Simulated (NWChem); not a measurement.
```json
[
 {"": "A", "SMILES": "F[Se](F)(F)F", "formula": "SeF4", "geometry optimised at": "PBE0/def2-SVP"},
 {"": "B", "SMILES": "[F][Sn]([F])([F])[F]", "formula": "SnF4", "geometry optimised at": "PBE0/def2-SVP"},
 {"": "C", "SMILES": "[I][Hg][I]", "formula": "HgI2", "geometry optimised at": "PBE0/def2-SVP"},
 {"": "D", "SMILES": "[F][Ge]([F])([F])[F]", "formula": "GeF4", "geometry optimised at": "PBE0/def2-SVP"}
]
```

### Question
Rank by lowest singlet excitation energy, lowest first, as NWChem gives it at CAM-B3LYP/def2-SVPD, TDA; def2 core potentials past Kr.

### Answer
C (3.86 eV), A (6.41 eV), B (6.83 eV), D (8.97 eV)
